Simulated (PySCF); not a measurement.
PySCF input (BP86/def2-TZVPD):

```python
from pyscf import gto, scf, dft

mol = gto.M(
    atom='''
    B    -0.43661856   -0.76965890   -1.10615477
    H     0.34896007   -1.70157442   -1.19043560
    P     0.13753784    0.31066680    0.28713562
    H    -0.92010685    1.04893702    0.86718458
    H     0.69117203   -0.15907006    1.54699049
    ''',
    basis='def2-tzvpd',
    charge=-1,
    spin=0,
    verbose=4,
)

mf = dft.RKS(mol, xc='bp86').density_fit(auxbasis='def2-universal-jkfit')
mf.grids.level = 3
mf.conv_tol = 1e-9
mf.max_cycle = 100
mf.max_memory = 1500
mf.kernel()
if not mf.converged:
    mf = mf.newton()
    mf.kernel(mf.make_rdm1())
mf.analyze()
```

End of the output:

```
Extra cycle  E= -367.989850291612  delta_E= 3.85e-10  |g|= 3.46e-05  |ddm|= 0.000132
converged SCF energy = -367.989850291612
**** SCF Summaries ****
Total Energy =                        -367.989850291611617
Nuclear Repulsion Energy =              40.239069073146766
One-electron Energy =                 -591.372344613105497
Two-electron Energy =                  183.143425248347114
Two-electron Coulomb Energy =          211.693842909333029
DFT Exchange-Correlation Energy =      -28.550417660985918
HOMO-LUMO gap [eV] =                     1.524312096718988
**** MO energy ****
MO #1   energy= -76.1454739197951  occ= 2
MO #2   energy= -6.31276134466304  occ= 2
MO #3   energy= -6.10721316623245  occ= 2
MO #4   energy= -4.32413432504957  occ= 2
MO #5   energy= -4.32192068818227  occ= 2
MO #6   energy= -4.31980597468929  occ= 2
MO #7   energy= -0.387513625966285 occ= 2
MO #8   energy= -0.221863599659528 occ= 2
MO #9   energy= -0.163626443228523 occ= 2
MO #10  energy= -0.0980840824654017 occ= 2
MO #11  energy= -0.0305744076556262 occ= 2
MO #12  energy= 0.0513841817948268 occ= 2
MO #13  energy= 0.107401618598621  occ= 0
MO #14  energy= 0.135371645664686  occ= 0
MO #15  energy= 0.144602851622143  occ= 0
MO #16  energy= 0.181794991637348  occ= 0
MO #17  energy= 0.202506762338439  occ= 0
MO #18  energy= 0.216329847988556  occ= 0
MO #19  energy= 0.219849470854501  occ= 0
MO #20  energy= 0.225474540111969  occ= 0
MO #21  energy= 0.23855312261963   occ= 0
MO #22  energy= 0.252483168676425  occ= 0
MO #23  energy= 0.263563246465784  occ= 0
MO #24  energy= 0.269954094970775  occ= 0
MO #25  energy= 0.286888584864871  occ= 0
MO #26  energy= 0.296583485136098  occ= 0
MO #27  energy= 0.313347920408842  occ= 0
MO #28  energy= 0.323818266295387  occ= 0
MO #29  energy= 0.339910061546717  occ= 0
MO #30  energy= 0.342553539986228  occ= 0
MO #31  energy= 0.37254751276862   occ= 0
MO #32  energy= 0.39125344170763   occ= 0
MO #33  energy= 0.394650506253713  occ= 0
MO #34  energy= 0.416073987527143  occ= 0
MO #35  energy= 0.421700228162952  occ= 0
MO #36  energy= 0.432110650167964  occ= 0
MO #37  energy= 0.436500336483183  occ= 0
MO #38  energy= 0.445186883604691  occ= 0
MO #39  energy= 0.456917069103191  occ= 0
MO #40  energy= 0.481058735663174  occ= 0
MO #41  energy= 0.500338132742554  occ= 0
MO #42  energy= 0.52983900801399   occ= 0
MO #43  energy= 0.549440565270285  occ= 0
MO #44  energy= 0.571080328221156  occ= 0
MO #45  energy= 0.575356663873792  occ= 0
MO #46  energy= 0.594288648721793  occ= 0
MO #47  energy= 0.600915482972843  occ= 0
MO #48  energy= 0.642588737512126  occ= 0
MO #49  energy= 0.695361136147282  occ= 0
MO #50  energy= 0.70271169335376   occ= 0
MO #51  energy= 0.729224588447444  occ= 0
MO #52  energy= 0.763654506750838  occ= 0
MO #53  energy= 0.770497623557474  occ= 0
MO #54  energy= 0.840674618277854  occ= 0
MO #55  energy= 0.846837660142981  occ= 0
MO #56  energy= 0.914977185737135  occ= 0
MO #57  energy= 0.924960527250441  occ= 0
MO #58  energy= 0.953604396982392  occ= 0
MO #59  energy= 0.995097237295459  occ= 0
MO #60  energy= 1.119193085437     occ= 0
MO #61  energy= 1.16460571544576   occ= 0
MO #62  energy= 1.28501651595404   occ= 0
MO #63  energy= 1.36010602283288   occ= 0
MO #64  energy= 1.38552515145784   occ= 0
MO #65  energy= 1.42386141450979   occ= 0
MO #66  energy= 1.43641960378495   occ= 0
MO #67  energy= 1.45898486191804   occ= 0
MO #68  energy= 1.4849530802742    occ= 0
MO #69  energy= 1.49350965804363   occ= 0
MO #70  energy= 1.519305866765     occ= 0
MO #71  energy= 1.57376458600476   occ= 0
MO #72  energy= 1.62722212986141   occ= 0
MO #73  energy= 1.66290487765472   occ= 0
MO #74  energy= 1.72613073684851   occ= 0
MO #75  energy= 1.7520753032764    occ= 0
MO #76  energy= 1.80372517847279   occ= 0
MO #77  energy= 1.8409788219259    occ= 0
MO #78  energy= 1.86460711493577   occ= 0
MO #79  energy= 1.89098590414893   occ= 0
MO #80  energy= 1.97021373303797   occ= 0
MO #81  energy= 2.00995103216029   occ= 0
MO #82  energy= 2.03491234660267   occ= 0
MO #83  energy= 2.05763671931686   occ= 0
MO #84  energy= 2.08681082418295   occ= 0
MO #85  energy= 2.09545165098323   occ= 0
MO #86  energy= 2.13262065374517   occ= 0
MO #87  energy= 2.20033115187345   occ= 0
MO #88  energy= 2.20913764448515   occ= 0
MO #89  energy= 2.27035346881238   occ= 0
MO #90  energy= 2.27680988775876   occ= 0
MO #91  energy= 2.48378436441829   occ= 0
MO #92  energy= 2.53149021043255   occ= 0
MO #93  energy= 2.57557124807797   occ= 0
MO #94  energy= 2.65111514760799   occ= 0
MO #95  energy= 2.66716231571782   occ= 0
MO #96  energy= 2.76732315457814   occ= 0
MO #97  energy= 2.80105291330702   occ= 0
MO #98  energy= 2.89206149493529   occ= 0
MO #99  energy= 2.98916821632998   occ= 0
MO #100 energy= 3.0284999415728    occ= 0
MO #101 energy= 3.17708943372092   occ= 0
MO #102 energy= 3.28799001051649   occ= 0
MO #103 energy= 7.43527600770553   occ= 0
MO #104 energy= 7.49312786651973   occ= 0
MO #105 energy= 7.77606714662736   occ= 0
MO #106 energy= 13.9009400290573   occ= 0
MO #107 energy= 14.685559949659    occ= 0
 ** Mulliken pop on meta-lowdin orthogonal AOs  **
 ** Mulliken pop  **
pop of  0 B 1s            1.99971
pop of  0 B 2s            1.29377
pop of  0 B 3s            0.02846
pop of  0 B 4s            0.00558
pop of  0 B 5s            0.01034
pop of  0 B 6s            0.01156
pop of  0 B 2px           0.82675
pop of  0 B 2py           0.69827
pop of  0 B 2pz           0.80383
pop of  0 B 3px           0.01647
pop of  0 B 3py           0.00460
pop of  0 B 3pz           0.01318
pop of  0 B 4px           0.00493
pop of  0 B 4py           0.00113
pop of  0 B 4pz           0.00515
pop of  0 B 3dxy          0.00253
pop of  0 B 3dyz          0.00197
pop of  0 B 3dz^2         0.00177
pop of  0 B 3dxz          0.00365
pop of  0 B 3dx2-y2       0.00138
pop of  0 B 4dxy          0.00044
pop of  0 B 4dyz          0.00027
pop of  0 B 4dz^2         0.00015
pop of  0 B 4dxz          0.00016
pop of  0 B 4dx2-y2       0.00021
pop of  0 B 5dxy          0.00194
pop of  0 B 5dyz          0.00083
pop of  0 B 5dz^2         0.00143
pop of  0 B 5dxz          0.00080
pop of  0 B 5dx2-y2       0.00078
pop of  0 B 4f-3          0.00013
pop of  0 B 4f-2          0.00021
pop of  0 B 4f-1          0.00061
pop of  0 B 4f+0          0.00003
pop of  0 B 4f+1          0.00005
pop of  0 B 4f+2          0.00033
pop of  0 B 4f+3          0.00022
pop of  1 H 1s            1.01397
pop of  1 H 2s            0.00457
pop of  1 H 3s            0.00069
pop of  1 H 2px           0.00236
pop of  1 H 2py           0.00035
pop of  1 H 2pz           0.00247
pop of  1 H 3px           0.00326
pop of  1 H 3py           0.00028
pop of  1 H 3pz           0.00235
pop of  2 P 1s            1.99995
pop of  2 P 2s            1.99639
pop of  2 P 3s            1.42698
pop of  2 P 4s            0.01204
pop of  2 P 5s            0.00712
pop of  2 P 6s            0.00445
pop of  2 P 2px           1.99976
pop of  2 P 2py           1.99978
pop of  2 P 2pz           1.99976
pop of  2 P 3px           1.22441
pop of  2 P 3py           1.28347
pop of  2 P 3pz           1.07145
pop of  2 P 4px           0.00464
pop of  2 P 4py           0.00422
pop of  2 P 4pz           0.00497
pop of  2 P 5px           0.00063
pop of  2 P 5py           0.00077
pop of  2 P 5pz           0.00077
pop of  2 P 6px           0.00029
pop of  2 P 6py           0.00039
pop of  2 P 6pz           0.00016
pop of  2 P 3dxy          0.00545
pop of  2 P 3dyz          0.00534
pop of  2 P 3dz^2         0.00602
pop of  2 P 3dxz          0.00968
pop of  2 P 3dx2-y2       0.00261
pop of  2 P 4dxy          0.00113
pop of  2 P 4dyz          0.00049
pop of  2 P 4dz^2         0.00125
pop of  2 P 4dxz          0.00120
pop of  2 P 4dx2-y2       0.00020
pop of  2 P 5dxy          0.00119
pop of  2 P 5dyz          0.00064
pop of  2 P 5dz^2         0.00321
pop of  2 P 5dxz          0.00415
pop of  2 P 5dx2-y2       0.00017
pop of  2 P 4f-3          0.00024
pop of  2 P 4f-2          0.00113
pop of  2 P 4f-1          0.00115
pop of  2 P 4f+0          0.00043
pop of  2 P 4f+1          0.00021
pop of  2 P 4f+2          0.00025
pop of  2 P 4f+3          0.00008
pop of  3 H 1s            1.01931
pop of  3 H 2s            0.00573
pop of  3 H 3s            0.00139
pop of  3 H 2px           0.00280
pop of  3 H 2py           0.00128
pop of  3 H 2pz           0.00053
pop of  3 H 3px           0.00104
pop of  3 H 3py           0.00104
pop of  3 H 3pz           0.00177
pop of  4 H 1s            1.08131
pop of  4 H 2s            0.00668
pop of  4 H 3s            0.00318
pop of  4 H 2px           0.00098
pop of  4 H 2py           0.00230
pop of  4 H 2pz           0.00158
pop of  4 H 3px           0.00079
pop of  4 H 3py           0.00081
pop of  4 H 3pz           0.00492
 ** Mulliken atomic charges  **
charge of    0B =     -0.74363
charge of    1H =     -0.03029
charge of    2P =     -0.08863
charge of    3H =     -0.03490
charge of    4H =     -0.10254

WARN: System has nonzero charge -1; the dipole moment is origin-dependent.
Location of origin: [0. 0. 0.]

Dipole moment(X, Y, Z, Debye):  1.99112,  1.27061,  4.33681
```
